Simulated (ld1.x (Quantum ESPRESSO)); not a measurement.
**Pseudopotential generation for Cm (Z = 96): TM, PBE, scalar-relativistic.**

ld1.x (Quantum ESPRESSO) 7.5 input, shortened:

```
&input
   title='Cm', zed=96., rel=1, dft='PBE', iswitch=3,
   config='[Rn] 5f7 6d1 7s2 7p0'
 /
 &inputp
   pseudotype=2, tm=.true., lloc=1,
   nlcc=.true., rcore=0.75
 /
4
6S  1  0   2.00   0.00  1.40  1.40  0.0
6D  3  2   1.00   0.00  3.25  3.25  0.0
5F  4  3   7.00   0.00  0.95  0.95  0.0
6P  2  1   6.00   0.00  1.90  1.90  0.0
 &test
   configts(1)='5f7 6s2 6p6 6d1 7s2 7p0'
 /
```

Occupied shells without a wave of their own: 7s. They enter only through the test configuration that unscreens the potential, and ld1.x also counts them in the model core charge.

Q: Estimate the cutoffs (Ry, on a coarse ladder) from which the occupation-weighted sum of valence levels, in a spherical-Bessel basis at the reference potential, stays within 10 and 1 mRy of its value at 400 Ry.

A: 200 Ry and 230 Ry.

Q: Does the potential have ghost states?

A: No extra level below or beside the all-electron valence levels (s, d, f, p tested).

Q: Which valence shell sets the plane-wave cutoff?

A: 5f: its level needs 200 Ry to come within 1 mRy, against 110 Ry for 6s.

Its largest configuration-test error is -1988 meV (5f6 6s2 6p6 6d0 7s0 7p0), which is poor. 2 of 7 tests not solved or not reliable. Not counted: 5f7 6s2 6p6 6d1 7s0 7p1 (solver errors, printed error -2585 eV).

ld1.x takes every shell without a wave as core, so the model core holds the 7s electrons as well and exchange and correlation see them twice. This cancels in the reference configuration, but the file is broken for other ones, and its errors say nothing about a proper core correction.

Cost: the calculation behind this took 3.6 s on one thread (processor not recorded).
